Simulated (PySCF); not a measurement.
These are ωB97X-D3(BJ)/def2-TZVP // PBE0-D3(BJ)/def2-TZVP (PySCF 2.14.0) values and carry that method's errors. All species are isolated molecules in the gas phase. One relaxed conformer stands for a flexible species; it need not be the lowest. Delta-SCF ions had no search for a lower state. 

Reference species (SMILES): `B(O)([SiH]=C)O` (neutral, multiplicity 1).

| Quantity | Result |
|---|---|
| vertical ionisation energy (Delta-SCF) | 8.21 eV |
| HOMO–LUMO gap | 9.03 eV |
| S1 oscillator strength | 0.381 |

After one change: the vertical ionisation energy (Delta-SCF) drops by 0.53 eV; the HOMO–LUMO gap rises by 0.93 eV; the S1 oscillator strength falls by 0.352.

**Question.** Name the change that produced these shifts. The new species is one of these.
(A) `C=[SiH]CC#N`
(B) `C=[SiH]NC` (C–Si–N–C torsion 0°)
(C) `[C-]#[N+][SiH]=C`
(D) `C=[SiH]C(=O)O` (C–Si–C–O torsion 180°, Si–C–O–H torsion 180°)

**Answer.** B, `C=[SiH]NC` (C–Si–N–C torsion 0°)
